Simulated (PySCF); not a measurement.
Isomers of C8H10O, one GFN2-xTB conformer each. Single-point energies are computed at PBE0/pcSseg-1 (PySCF, gas phase, no added dispersion term), electronic only.

Task: Rank them by PBE0/pcSseg-1 energy, lowest first (kJ/mol).
A. `[CH3:1][CH2:2][O:3][c:4]1[cH:5][cH:6][cH:7][cH:8][cH:9]1` with C1–C2–O3–C4 -179°, C2–O3–C4–C5 179°
B. `[CH3:1][O:2][c:3]1[cH:4][cH:5][cH:6][c:7]([CH3:8])[cH:9]1` with C1–O2–C3–C4 0°
C. `[CH3:1][C:2]#[C:3][C:4]1=[CH:5][O:6][CH2:7][CH2:8][CH2:9]1` with C4–C5–O6–C7 9°, C5–O6–C7–C8 -41°, O6–C7–C8–C9 62°, C7–C8–C9–C4 -47°
D. `[CH3:1][CH2:2][c:3]1[cH:4][cH:5][cH:6][c:7]([OH:8])[cH:9]1` with C1–C2–C3–C4 -87°, C6–C7–O8–H 0° (3-ethylphenol)
E. `[CH3:1][O:2][CH2:3][c:4]1[cH:5][cH:6][cH:7][cH:8][cH:9]1` with C1–O2–C3–C4 67°, O2–C3–C4–C5 -133°
F. `[CH2:1]=[C:2]=[C:3]([CH:4]=[O:5])[C@@H:6]([CH3:7])[CH:8]=[CH2:9]` with C2–C3–C4–O5 -179°, C2–C3–C6–C7 -77°, C3–C6–C8–C9 116°

Result: D (0.0), A (34.9), B (38.4), E (63.3), C (225.7), F (267.7).

As drawn, the lowest has an aromatic ring and an O–H bond, which the highest lacks; the highest has a C=O bond, cumulated double bonds and a C=C bond outside aromatic rings, which the lowest lacks. Neighbours about 10 kJ/mol apart or less (CCOc1ccccc1 and COc1cccc(C)c1) can change places with a better method, another conformer or zero-point energy. GFN2-xTB itself gives, in the same order: 0.0, 25.5, 14.3, 54.8, 159.4, 300.3. Both levels put the same isomer lowest; measured from each level's own lowest isomer, the values differ by up to 66.3 kJ/mol (CC#CC1=COCCC1: 159.4 against 225.7).

Task: Which frontier levels, dipoles and rotational constants go with these structures?

Result: 
| SMILES | HOMO (eV, PBE0/pcSseg-1) | LUMO (eV) | dipole (D) | A, B, C (MHz) |
| --- | --- | --- | --- | --- |
| CCc1cccc(O)c1 | -6.46 | -0.11 | 1.04 | 3007, 1168, 904.2 |
| CCOc1ccccc1 | -6.42 | -0.11 | 1.42 | 4942, 923.3, 785.7 |
| COc1cccc(C)c1 | -6.35 | -0.04 | 0.99 | 3574, 1129, 867.5 |
| COCc1ccccc1 | -7.20 | -0.32 | 1.24 | 3593, 1075, 969.8 |
| CC#CC1=COCCC1 | -5.84 | 0.09 | 1.32 | 4726, 800.3, 703.8 |
| C=C=C(C=O)[C@@H](C)C=C | -7.34 | -1.60 | 3.37 | 1645, 1364, 1012 |

Run times: 6 timed runs behind this (PBE0/pcSseg-1 NMR shielding; inputs of 19 atoms) took 32 to 98 s of wall time each (median 37 s), on one thread of Arm Neoverse V1 or Intel Xeon at 2.7 GHz (where recorded). Some hosts were shared with other jobs, which can slow a run.
